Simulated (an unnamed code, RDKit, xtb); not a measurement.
Molecule: diiodo(methyl)borane, CH3BI2, net charge 0, singlet state. SMILES: CB(I)I

Atoms: C1, B2, I3, I4, H5, H6, H7. Bonds: C1-B2, C1-H5, C1-H6, C1-H7, B2-I3, B2-I4.

Optimised bond lengths (Å) and angles (degrees) at several levels: GFN-FF with xtb; UFF with RDKit; GFN1-xTB with xtb; HF/def2-TZVP with the unnamed code; SVWN5/def2-TZVP with the unnamed code; B3LYP-D3(BJ)/def2-TZVP with the unnamed code; PBE0/def2-TZVP with the unnamed code.

| coordinate | GFN-FF | UFF | GFN1-xTB | HF/def2-TZVP | SVWN5/def2-TZVP | B3LYP-D3(BJ)/def2-TZVP | PBE0/def2-TZVP |
|---|---|---|---|---|---|---|---|
| C1-B2 | 1.549 | 1.587 | 1.573 | 1.562 | 1.537 | 1.552 | 1.551 |
| C1-H5 | 1.087 | 1.109 | 1.090 | 1.083 | 1.101 | 1.090 | 1.091 |
| C1-H6 | 1.087 | 1.109 | 1.093 | 1.091 | 1.109 | 1.098 | 1.099 |
| B2-I3 | 2.201 | 2.200 | 2.160 | 2.149 | 2.111 | 2.139 | 2.126 |
| B2-C1-H5 | 109.9 | 110.0 | 112.4 | 112.6 | 113.1 | 112.9 | 112.9 |
| B2-C1-H6 | 109.5 | 109.4 | 108.8 | 106.9 | 107.4 | 107.4 | 107.2 |
